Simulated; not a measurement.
Isolated molecules relaxed with PBE0-D4/def2-TZVP; ΔE leaves out vibrations. CCSD(T)/CBS adds triple-zeta CCSD(T) − MP2 to the extrapolated MP2 energy (def2 sets, frozen cores). Functionals use def2-TZVPP. For Ge outer-core shells are correlated without core-valence functions, which leaves a few kJ/mol of doubt a bond. Scalar relativity is left out up to krypton. One conformer a species, not always the lowest.

Consider the substitution at a C–C bond: `C[C](F)(F)[GeH3]` + `CO[SiH2]S[SiH2]O` → `CO[SiH2]S[SiH2]OC` + `F[CH](F)[GeH3]`.

| species | ωB97M-V energy (Eh) |
| --- | --- |
| `C[C](F)(F)[GeH3]` | -2356.40731 |
| `CO[SiH2]S[SiH2]O` | -1170.66566 |
| `CO[SiH2]S[SiH2]OC` | -1209.94443 |
| `F[CH](F)[GeH3]` | -2317.09048 |

(1) Work out ΔE.

Largest T1 diagnostic among the species: 0.012.

## Answers

(1) ΔE = (-1209.94443) + (-2317.09048) − (-2356.40731) − (-1170.66566) = 0.03806 Eh = +99.9 kJ/mol. CCSD(T)/CBS gives +102.2 kJ/mol.

In def2-TZVPP, CCSD(T) changes the Hartree–Fock value by +18.8 kJ/mol (the triples alone add +2.8 kJ/mol) and MP2 changes it by +24.8 kJ/mol.

Wall-clock time of a run on species here: PBE0-D4/def2-TZVP vibrational analysis, 2.2 min. It ran on 2 threads of Arm Neoverse V1. Shared host; development build.
